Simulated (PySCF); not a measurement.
Gas-phase reaction: GeF₂ + 3 GeH₂F₂ + 2 F₂O → 4 GeHF₃ + H₂O₂, at 2000 K and a standard pressure of 1 bar. Level: ωB97X-V/def2-TZVP†.

Method: PySCF energies plus ideal-gas RRHO corrections (1 bar). S°(298 K) at PBE0/def2-TZVP differs from the NASA 1993 table for H₂O₂ (-8 J/mol/K); whether the harmonic model or the table's entry is off was not settled. † marks an energy on the PBE0/def2-TZVP geometry and frequencies. All species are closed-shell singlets. Ge: all electrons, no relativistic terms. No R ln 2 is added for the mirror-image form of H₂O₂. GeH₂F₂, GeHF₃: computed as isolated molecules; such fragments, hydroxides, amides, oligomers or adducts are transient or little studied in the gas. The harmonic model lacks anharmonicity and excited electronic states, which grow with temperature; levels with a mode under 35 cm⁻¹ are left out. Internal rotation in H₂O₂ is treated as a harmonic vibration of one conformer, which makes the entropy rough.

| species | E (Ha) | H(2000 K) − E (kJ/mol) | S°(2000 K) (J/mol/K) |
|---|---|---|---|
| GeF₂ | -2276.60071 | 117.1 | 375.5 |
| GeH₂F₂ | -2277.79485 | 225.3 | 442.5 |
| F₂O | -274.68977 | 118.0 | 344.8 |
| GeHF₃ | -2377.09665 | 221.8 | 472.1 |
| H₂O₂ | -151.56117 | 188.5 | 336.8 |
E: electronic energy; H − E holds the zero-point and thermal terms. 1 Ha = 2625.5 kJ/mol.

Problem. Work out ΔH°, ΔS°, ΔG° and log10 K from these numbers.

Solution. 1. ΔE = 4×(-2377.09665) + 1×(-151.56117) − 1×(-2276.60071) − 3×(-2277.79485) − 2×(-274.68977) = -0.58297 Ha = -1530.6 kJ.
2. Δ(H − E) = 4×(221.8) + 1×(188.5) − 1×(117.1) − 3×(225.3) − 2×(118.0) = 46.7 kJ, so ΔH° = -1483.9 kJ.
3. ΔS° = 4×(472.1) + 1×(336.8) − 1×(375.5) − 3×(442.5) − 2×(344.8) = -167.4 J/K; the number of gas molecules changes by -1.
4. ΔG° = ΔH° − TΔS° = -1483.9 − 2000×(-167.4)/1000 = -1149.1 kJ.
5. log10 K = −ΔG°/(RT ln 10) = 30.01, with RT ln 10 = 38.29 kJ/mol; at standard pressures the products are favoured.
6. A shift of 10 kJ in ΔE would move log10 K by 0.26 here.
For scale, ΔH°(298 K) is -1502 kJ at this level, -1498 kJ at ωB97M-V/def2-TZVP†, and runs from -1680 to -1104 kJ over the 20 levels computed.
